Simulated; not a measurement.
Q: These are the eigenvalues of the occupied orbitals of an atom or ion with whole-number occupations (eV). Calculated with a radial shooting solver on a logarithmic mesh with Libxc functionals: Dirac Kohn-Sham, XLYP, spin-unpolarised, spherical densities, finite nucleus; Fermi nuclear charge, rms radius of each element as measured or else 0.836 A^(1/3) + 0.57 fm.

1s1/2: -115668.2
2s1/2: -21610.04
2p1/2: -20861.48
2p3/2: -17033.51
3s1/2: -5459.883
3p1/2: -5114.295
3p3/2: -4232.398
3d3/2: -3676.332
3d5/2: -3497.332
4s1/2: -1395.690
4p1/2: -1238.994
4p3/2: -1009.090
4d3/2: -757.1720
4d5/2: -714.8768
4f5/2: -383.8494
4f7/2: -372.8333
5s1/2: -315.0911
5p1/2: -254.1261
5p3/2: -199.7507
5d3/2: -110.0971
5d5/2: -102.0432
6s1/2: -54.5652
6p1/2: -36.9258
6p3/2: -27.9819
5f5/2: -10.6019
7s1/2: -9.7981

Which element is it, and in what charge state? The configuration may be excited. Open shells, if any, fill j = l - 1/2 first.

A: Z = 92, uranium, charge +1: U+ in [Rn] 5f3 7s2. The list shows which subshells hold electrons but not how many an open one holds; the 1s level, -4250.7 hartree, gives Z - s = 92.2 by -(Z - s)^2/2, which with screening and relativity narrows Z to a few neighbours, and the depths of the outer levels then fix element, charge and occupations together.

The run behind this took 0.26 s of wall time on one thread (processor not recorded).
